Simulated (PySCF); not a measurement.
Choosing a molecule for a target property.

Each SMILES stands for a single optimised conformer of the isolated species, non-relativistic unless stated; the electronic structure was computed with PySCF and density fitting.

The conformers computed, where there is a choice (atom-mapped SMILES and torsion angles):
- `[CH3:1][Si:2]([CH3:3])([CH3:4])[PH:5][CH2:6][C:7]([F:8])([F:9])[F:10]`: C1–Si2–P5–C6 -25°, Si2–P5–C6–C7 -83°, P5–C6–C7–F8 -165°
- `[CH2:1]=[CH:2][N:3]([SiH2:4][O:5][SiH3:6])[CH:7]([CH3:8])[CH3:9]`: C1–C2–N3–Si4 4°, C2–N3–Si4–O5 177°, N3–Si4–O5–Si6 -121°, C2–N3–C7–C8 60°
- `[CH2:1]=[CH:2][CH2:3][Si@H:4]([Cl:5])/[N:6]=[CH:7]\[CH:8]([Cl:9])[Cl:10]`: C1–C2–C3–Si4 -102°, C2–C3–Si4–Cl5 53°, C3–Si4–N6–C7 -111°, N6–C7–C8–Cl9 -140°
- `[CH3:1][CH2:2][S:3][CH2:4][F:5]`: C1–C2–S3–C4 71°, C2–S3–C4–F5 -78°
- `[CH3:1][C:2]1=[C:3]([Cl:4])[CH:5]=[CH:6][Si@H:7]1[CH:8]1[CH2:9][CH2:10]1`: C6–Si7–C8–C9 -41°
- `[CH3:1][CH2:2][P:3]([CH2:4][SiH3:5])[CH2:6][C:7]([F:8])([F:9])[F:10]`: C1–C2–P3–C4 83°, C2–P3–C4–Si5 178°, C2–P3–C6–C7 91°, P3–C6–C7–F8 56°
- `[CH3:1][CH:2]([CH3:3])[c:4]1[cH:5][cH:6][c:7]2[c:8]([cH:9]1)[CH2:10]2`: C1–C2–C4–C5 -62°
- `[CH3:1][O:2][Si:3]([C:4]#[N:5])([O:6][CH3:7])[O:8][CH3:9]`: C1–O2–Si3–C4 68°, O2–Si3–O6–C7 -172°, O2–Si3–O8–C9 -52°

Task: Wanted: dipole moment above 3 D (PBE0/pcSseg-1) and HOMO–LUMO gap above 7 eV (PBE0/pcSseg-1), at GFN2-xTB geometries. Which candidate meets both?
A. `CC(C)c1ccc2c(c1)C2`
B. `CC(C)N([SiH2]O[SiH3])C=C`
C. `CCP(C[SiH3])CC(F)(F)F`
D. `C1(C)=C(Cl)C=C[Si@H]1C1CC1`
E. `CCSCF`
F. `C[Si](C)(C)PCC(F)(F)F`
G. `C=CC[Si@H](Cl)/N=C\C(Cl)Cl`

Result: C. Computed values:
```csv
species,dipole moment,HOMO–LUMO gap
CC(C)c1ccc2c(c1)C2,0.38 D,6.34 eV
C=CC[Si@H](Cl)/N=C\C(Cl)Cl,1.39 D,5.44 eV
CC(C)N([SiH2]O[SiH3])C=C,1.61 D,6.00 eV
CCSCF,1.87 D,7.94 eV
C1(C)=C(Cl)C=C[Si@H]1C1CC1,2.21 D,4.95 eV
C[Si](C)(C)PCC(F)(F)F,2.76 D,7.23 eV
CCP(C[SiH3])CC(F)(F)F,3.24 D,7.47 eV
```

Task: Wanted: HOMO energy below -7 eV (PBE0/pcSseg-1) and smallest rotational constant below 0.4 GHz (GFN2-xTB), at GFN2-xTB geometries. Which candidate meets both?
A. `CCSCF`
B. `CC(C)c1ccc2c(c1)C2`
C. `C=CC[Si@H](Cl)/N=C\C(Cl)Cl`
D. `C[Si](C)(C)PCC(F)(F)F`
E. `CO[Si](C#N)(OC)OC`

Result: C. Computed values:
| species | HOMO energy | smallest rotational constant |
| --- | --- | --- |
| CO[Si](C#N)(OC)OC | -8.75 eV | 1.099 GHz |
| C=CC[Si@H](Cl)/N=C\C(Cl)Cl | -7.30 eV | 0.287 GHz |
| C[Si](C)(C)PCC(F)(F)F | -7.05 eV | 0.538 GHz |
| CCSCF | -6.93 eV | 2.159 GHz |
| CC(C)c1ccc2c(c1)C2 | -6.59 eV | 0.785 GHz |

Cost: 8 timed runs behind this (PBE0/pcSseg-1 NMR shielding; inputs of 12 to 24 atoms) took 22 s to 3.8 min of wall time each (median 78 s), on one thread of various Arm Neoverse and Intel Xeon processors (where recorded). Some hosts were shared with other jobs.
